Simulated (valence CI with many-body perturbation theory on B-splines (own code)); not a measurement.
## Sg25+: one-electron terms

Calculated by configuration interaction combined with many-body perturbation theory (CI+MBPT): three valence electrons over a frozen Dirac-Fock core [Xe] 4f14 5d10, a basis of 8 s, 8 p, 9 d, 9 f, 6 g, 3 h, 2 i functions for each j, with the one-electron correlation potential Σ1, the two-electron term Σ2, the three-electron term Σ3, Breit, model QED; selected CI, second order for the rest (own B-spline code, finite nucleus).

No measured spectrum was set against this ion. As an estimate, terms of the open shell hold to a few per cent of their energy, and close levels can change places; configurations with another count of f electrons can be misplaced by thousands of cm⁻¹. Core correlation moves these levels by up to 13000 cm⁻¹, and in measured spectra 5 to 20 % of such shifts remained as error; rates that hang on mixing are uncertain with them. The start configuration was taken from a lighter ion of the sequence.

These are the spectroscopic orbitals of the CI (the correlating ones are not listed), shaped by the core and the other valence electrons. h is the expectation value of the core's Dirac-Fock operator, without the valence repulsion; Σ1 is computed up to l = 3 at one energy for each symmetry, that of its lowest orbital but kept below the first core excitation, so for empty shells it is not the orbital's own correlation shift; Breit and QED include the response of the core.

```
Orbital  h (hartree)  Σ1 (cm⁻¹)  Breit (cm⁻¹)  QED (cm⁻¹)  ⟨r⟩ (bohr)
  6s1/2      -24.549     -26603          5014        4274      0.8939
  7s1/2      -15.474      -8801          2501        2095       1.408
  8s1/2      -10.707      -4184          1358        1154       2.045
  6p1/2      -22.959     -27270          7794         696      0.9237
  7p1/2      -14.651      -8902          3819         338       1.462
  8p1/2      -10.226      -4332          2108         193       2.113
  6p3/2      -20.807     -23828          3066         755       1.025
  7p3/2       -13.57      -8301          1591         390       1.582
  8p3/2      -9.5939      -4126          1111         228       2.255
  6d3/2      -18.422     -17830          2293        -211       1.097
  7d3/2      -12.279      -7153          1230        -108       1.690
  8d3/2      -8.8143      -3803           744       -64.3       2.395
  6d5/2      -18.053     -16254          1359       -58.0       1.122
  7d5/2      -12.082      -6699           741       -28.2       1.719
  8d5/2      -8.6951      -3602           468       -16.3       2.429
  5f5/2      -24.706     -24230           550        -661      0.6757
  6f5/2      -15.162     -11482           416        -239       1.233
  5f7/2       -24.49     -23043          -624        -485      0.6846
  6f7/2      -15.062     -11343         -58.2        -169       1.243
  5g7/2      -17.937                    -1090        -264      0.7737
  5g9/2       -17.92                    -1464        -229      0.7764
```

Among the shells of the start configuration 5f1 6s2, Σ1 is largest in size for 6s1/2, where it is 0.49 % of h.

Lowest root of each symmetry, sizes in configuration state functions:

| J | Parity | Roots | Reference | Variational | Second order | Change by selected CI (cm⁻¹) | Change by second order (cm⁻¹) |
| --- | --- | --- | --- | --- | --- | --- | --- |
| 1/2 | even | 3 | 34 | 5064 | 14634 | -6444 | -2 |
| 3/2 | even | 4 | 61 | 8180 | 28336 | -4233 | -3 |
| 5/2 | even | 4 | 77 | 9921 | 37666 | -4888 | -4 |
| 7/2 | even | 4 | 78 | 10478 | 41468 | -3483 | -3 |
| 9/2 | even | 4 | 69 | 10245 | 39934 | -4381 | -4 |
| 11/2 | even | 3 | 50 | 8636 | 35068 | -3778 | -3 |
| 13/2 | even | 2 | 33 | 6384 | 25589 | -4157 | -4 |
| 1/2 | odd | 2 | 25 | 3555 | 11224 | -5066 | -2 |
| 3/2 | odd | 6 | 47 | 7146 | 23015 | -4318 | -2 |
| 5/2 | odd | 7 | 52 | 10453 | 37127 | -4491 | -6 |
| 7/2 | odd | 8 | 48 | 11429 | 45635 | -4503 | -7 |
| 9/2 | odd | 7 | 39 | 9438 | 21054 | -2735 | -2 |
| 11/2 | odd | 5 | 28 | 8066 | 36620 | -2371 | -1 |
| 13/2 | odd | 3 | 16 | 6247 | 27207 | -2834 | -2 |
| 15/2 | odd | 3 | 9 | 4853 | 18976 | -3164 | -2 |
| 17/2 | odd | 1 | 2 | 2846 | 11463 | -3589 | -3 |

Time and hardware: the run behind this took 3 min (wall time) on one thread of Arm Neoverse V1. The host was shared with other jobs, which can slow a run.
